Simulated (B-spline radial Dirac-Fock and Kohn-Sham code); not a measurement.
Scattering functions of Es²⁶⁺

System: einsteinium as Es²⁶⁺, configuration 1s2 2s2 2p6 3s2 3p6 3d10 4s2 4p6 4d10 4f14 5s2 5p6 5d5.

Level of theory: Dirac-Fock densities; a radial atomic solver. f₀ is the Fourier transform of the spherical electron density, S the Waller-Hartree incoherent function, and s = sin θ/λ. The electron scattering factor follows from the Mott-Bethe formula f_e = 0.023934 Å⁻¹·(Z − f₀)/s².

```csv
s (Å⁻¹),f₀,S,f_e (Å)
0,73.000,0.000,–
0.03,72.936,0.053,693.118
0.04,72.887,0.094,390.618
0.06,72.746,0.210,174.544
0.07,72.655,0.285,128.682
0.09,72.431,0.468,78.505
0.12,71.995,0.823,44.884
0.15,71.442,1.267,29.314
0.2,70.276,2.184,17.187
0.26,68.514,3.522,10.794
0.33,66.042,5.312,7.244
0.43,61.956,8.085,4.795
0.56,56.180,11.743,3.268
0.72,49.204,16.059,2.299
0.93,41.307,21.308,1.597
1.2,33.587,27.133,1.087
1.56,26.196,33.173,0.716
2.01,19.802,39.208,0.469
2.6,15.102,45.867,0.297
3.36,12.090,52.479,0.184
4.35,9.038,57.937,0.114
5.62,6.272,62.184,0.070
7.27,4.760,65.626,0.043
```

f₀ starts at the number of electrons, 73, and has fallen to half at s ≈ 1.10 Å⁻¹. The sum of ⟨r²⟩ over the electrons is 9.598 bohr². For an ion f_e diverges as s goes to zero, because of the net charge.

Values without a named source are computed, but for edge energies of neutral atoms, which are taken from tables.
